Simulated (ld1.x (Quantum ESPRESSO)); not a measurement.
Es (Z = 99): TM pseudisation with LDA (PZ), scalar-relativistic reference atom.

ld1.x (Quantum ESPRESSO) 7.5 was run on this input:

```
&input
   title='Es', zed=99., rel=1, dft='PZ', iswitch=3,
   config='[Rn] 5f10 6d1 6f-2 7s0.5 7p0',
   nld=4, rlderiv=4.05, eminld=-7.0, emaxld=5.0, deld=0.02
 /
 &inputp
   pseudotype=2, tm=.true., lloc=0,
   nlcc=.true., rcore=1.15,
   file_pseudopw='Es.UPF', file_wfcaegen='ae.wfc', file_wfcncgen='nc.wfc', file_beta='beta', file_chi='chi'
 /
4
6P  2  1   6.00   0.00  2.35  2.35  0.0
6D  3  2   1.00   0.00  3.75  3.75  0.0
6F  4  3  -2.00  -0.10  2.90  2.90  0.0
6S  1  0   2.00   0.00  1.90  1.90  0.0
 &test
   configts(1)='6s2 6p6 6d1 7s0.5 7p0'
 /
```

Command:

```bash
ld1.x < Es.in > Es.out
```

The program printed (shortened: banner, matrices, multipoles, cross overlaps and the repeated all-electron block are left out):

```
Program LD1 v.7.5
     --------------------------- All-electron run ----------------------------

     Es
     scalar relativistic calculation

     atomic number is 99.00
     dft =PZ   lsd =0 sic =0 latt =0  beta=0.20 tr2=1.0E-14
     Exchange-correlation= PZ
                           (   1   1   0   0   0   0   0)
     mesh =1297 r(mesh) =  99.97100 a.u. xmin = -7.00 dx = 0.01250
     1 Ry =  13.60569312 eV, c = 137.03599908

     n l     nl                  e(Ry)          e(Ha)          e(eV)
     1 0     1S 1( 2.00)    -10237.6388     -5118.8194   -139290.1719
     2 0     2S 1( 2.00)     -1971.0177      -985.5088    -26817.0619
     2 1     2P 1( 6.00)     -1588.4867      -794.2433    -21612.4621
     3 0     3S 1( 2.00)      -509.8447      -254.9223     -6936.7900
     3 1     3P 1( 6.00)      -405.5929      -202.7964     -5518.3723
     4 0     4S 1( 2.00)      -136.0492       -68.0246     -1851.0443
     4 1     4P 1( 6.00)      -102.1459       -51.0730     -1389.7662
     3 2     3D 1(10.00)      -325.9430      -162.9715     -4434.6810
     5 0     5S 1( 2.00)       -32.0552       -16.0276      -436.1326
     5 1     5P 1( 6.00)       -21.1840       -10.5920      -288.2235
     4 2     4D 1(10.00)       -71.8355       -35.9177      -977.3717
     6 0     6S 1( 2.00)        -5.3636        -2.6818       -72.9753
     5 2     5D 1(10.00)       -10.8356        -5.4178      -147.4263
     4 3     4F 1(14.00)       -40.9631       -20.4816      -557.3314
     6 1     6P 1( 6.00)        -2.8163        -1.4082       -38.3183
     5 3     5F 1(10.00)        -1.4442        -0.7221       -19.6491
     6 2     6D 1( 1.00)        -0.8329        -0.4164       -11.3322
     7 0     7S 1( 0.50)        -1.0084        -0.5042       -13.7201
     7 1     7P 1( 0.00)        -0.6058        -0.3029        -8.2426

     final scf error:  7.6E-15 reached in  28 iterations

     Etot =  -67627.851685 Ry,  -33813.925842 Ha, -920123.796592 eV

     Ekin =   82592.356212 Ry,   41296.178106 Ha, 1123726.252926 eV
     Encl = -173963.731303 Ry,  -86981.865651 Ha,-2366897.142633 eV
     Eh   =   24791.078438 Ry,   12395.539219 Ha,  337299.805417 eV
     Exc  =   -1047.555032 Ry,    -523.777516 Ha,  -14252.712301 eV

     normalization and overlap integrals

     s(1S/1S) =  1.000000  <r> =   0.0122  <r2> =    0.0002  r(max) =   0.0070
     s(2S/2S) =  1.000000  <r> =   0.0511  <r2> =    0.0031  r(max) =   0.0431
     s(2P/2P) =  1.000000  <r> =   0.0487  <r2> =    0.0029  r(max) =   0.0375
     s(3S/3S) =  1.000000  <r> =   0.1321  <r2> =    0.0200  r(max) =   0.1215
     s(3P/3P) =  1.000000  <r> =   0.1382  <r2> =    0.0222  r(max) =   0.1278
     s(4S/4S) =  1.000000  <r> =   0.2839  <r2> =    0.0910  r(max) =   0.2705
     s(4P/4P) =  1.000000  <r> =   0.3095  <r2> =    0.1087  r(max) =   0.2952
     s(3D/3D) =  1.000000  <r> =   0.1262  <r2> =    0.0186  r(max) =   0.1046
     s(5S/5S) =  1.000000  <r> =   0.5766  <r2> =    0.3717  r(max) =   0.5515
     s(5P/5P) =  1.000000  <r> =   0.6542  <r2> =    0.4804  r(max) =   0.6172
     s(4D/4D) =  1.000000  <r> =   0.3199  <r2> =    0.1176  r(max) =   0.2952
     s(6S/6S) =  1.000000  <r> =   1.2626  <r2> =    1.7818  r(max) =   1.1530
     s(5D/5D) =  1.000000  <r> =   0.7562  <r2> =    0.6493  r(max) =   0.6907
     s(4F/4F) =  1.000000  <r> =   0.3101  <r2> =    0.1117  r(max) =   0.2541
     s(6P/6P) =  1.000000  <r> =   1.5953  <r2> =    2.8679  r(max) =   1.4083
     s(5F/5F) =  1.000000  <r> =   1.1055  <r2> =    1.4946  r(max) =   0.8436
     s(6D/6D) =  1.000000  <r> =   2.6304  <r2> =    8.0511  r(max) =   2.0748
     s(7S/7S) =  1.000000  <r> =   3.2530  <r2> =   11.8179  r(max) =   2.8716
     s(7P/7P) =  1.000000  <r> =   4.3571  <r2> =   21.2129  r(max) =   3.8763

     ------------------------ End of All-electron run ------------------------

     --------------------- Generating NC pseudopotential ---------------------

      Generating local pot.: lloc=0, matching radius rcloc =   1.9000

      Computing core charge for nlcc:

       r > 1.15 : true rho core
       r < 1.15 : rho core = a sin(br)/r    a=  21.92  b=   2.27

      Integrated core pseudo-charge :  16.90

      Wfc   6P  rcut= 2.351  Using Troullier-Martins method

      Wfc   6D  rcut= 3.781  Using Troullier-Martins method

      Wfc   6F  rcut= 2.872  Using Troullier-Martins method

     ------------------- End of pseudopotential generation -------------------

     Computing logarithmic derivative in   4.04973
     Computing logarithmic derivative in   4.04973
     Computing the partial wave expansion
       no projector for channel:   0
     R is outside the sphere for l=    1 j= 0.00
     R is outside the sphere for l=    2 j= 0.00
     R is outside the sphere for l=    3 j= 0.00

     ---------------------- Testing the pseudopotential ----------------------

     Es
     scalar relativistic calculation

     atomic number is 99.00   valence charge is 11.00
     dft =PZ   lsd =0 sic =0 latt =0  beta=0.20 tr2=1.0E-14
     mesh =1297 r(mesh) =  99.97100 xmin = -7.00 dx = 0.01250

     n l     nl             e AE (Ry)        e PS (Ry)    De AE-PS (Ry)
     1 0     6S   1( 2.00)       -5.36359       -5.36359       -0.00000
     2 1     6P   1( 6.00)       -2.81634       -2.81634        0.00000
     3 2     6D   1( 1.00)       -0.83290       -0.83290        0.00000
     2 0     7S   1( 0.50)       -1.00841       -1.11416        0.10576  !
     3 1     7P   1( 0.00)       -0.60582       -0.61744        0.01162  !

     eps = 1.3E-15  iter = 14

     Etot =  -67627.851685 Ry,  -33813.925842 Ha, -920123.796592 eV
     Etotps =  -105.306098 Ry,     -52.653049 Ha,   -1432.762455 eV

     Ekin =      18.816336 Ry,       9.408168 Ha,     256.009299 eV
     Encl =    -135.156033 Ry,     -67.578016 Ha,   -1838.891504 eV
     Ehrt =      48.799753 Ry,      24.399877 Ha,     663.954466 eV
     Ecxc =     -42.649574 Ry,     -21.324787 Ha,    -580.277017 eV
     (Ecc =     -28.665829 Ry,     -14.332915 Ha,    -390.018476 eV)
     Epseu=       4.883419 Ry,       2.441710 Ha,      66.442302 eV

     ---------------------- End of pseudopotential test ----------------------
```

The potential misses its own reference levels by up to 1.4 eV, so it is not fit for use. ld1.x takes every shell without a wave as core, so the model core holds the 7s electrons as well and exchange and correlation see them twice. This cancels in the reference configuration, but the file is broken for other ones, and its errors say nothing about a proper core correction.

Generation and configuration tests took about 2 s on one core of a shared server CPU.
